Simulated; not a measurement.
Neutral manganese, 25 electrons, occupied as [Ar] 3d5 4s2 (the NIST ground configuration).

All-electron calculation, non-relativistic Kohn-Sham, r2SCAN, spin-polarised, spherical densities, point nucleus; open shells are filled with parallel spins first; meta-GGA in the generalised Kohn-Sham scheme. Program: a radial shooting solver on a logarithmic mesh with Libxc functionals.

Energy parts (eV):
total: -31319.653
kinetic: 31294.696
electron-nucleus: -74427.252
Hartree: 13229.084
exchange-correlation: -1416.180

Orbitals (lengths in bohr, moments of r in powers of bohr; r(max) is where P^2 peaks):
orbital  occ.  eigenvalue (eV)      <r>   r(max)   <1/r>
1s down     1        -6395.693  0.06158  0.04054   24.51
1s up       1        -6395.664  0.06158  0.04054   24.51
2s up       1        -741.4101   0.2821   0.2350   5.233
2s down     1        -738.6255   0.2814   0.2348   5.246
2p up       3        -633.7317   0.2485   0.1897   5.166
2p down     3        -631.6392   0.2477   0.1894   5.178
3s up       1         -89.3134   0.8590   0.7424   1.639
3s down     1         -82.6405   0.8633   0.7441   1.627
3p up       3         -58.1533   0.9067   0.7551   1.512
3p down     3         -51.4925   0.9142   0.7580   1.498
3d up       5          -8.9725    1.172   0.7602   1.152
4s up       1          -5.6590    2.996    2.475  0.4338
4s down     1          -4.5105    3.428    2.785  0.3709
3d down     0          -2.9607    1.435   0.7791   1.038
4p up       0          -1.2789    3.832    3.150  0.3334
4p down     0          -1.2075    4.620    3.822  0.2700

The highest occupied level is 4s down at -4.511 eV. Virial ratio -V/T = 2.00080. The density falls to 0.001 e/bohr^3 at r = 4.60 bohr. Spin moment in Bohr magnetons: 5. The spin density at the nucleus is 0.730 e/bohr^3 (1s 0.055, 2s -2.242, 3s 1.222, 4s 1.696), a Fermi contact field of 38.3 T. Summed over all electrons, <r^2> = 41.31 bohr^2, which gives a Langevin (diamagnetic) susceptibility term of -32.7 x 10^-6 cm^3/mol.

Run time: the calculation behind this took 0.16 s (wall time) on one thread (processor not recorded).
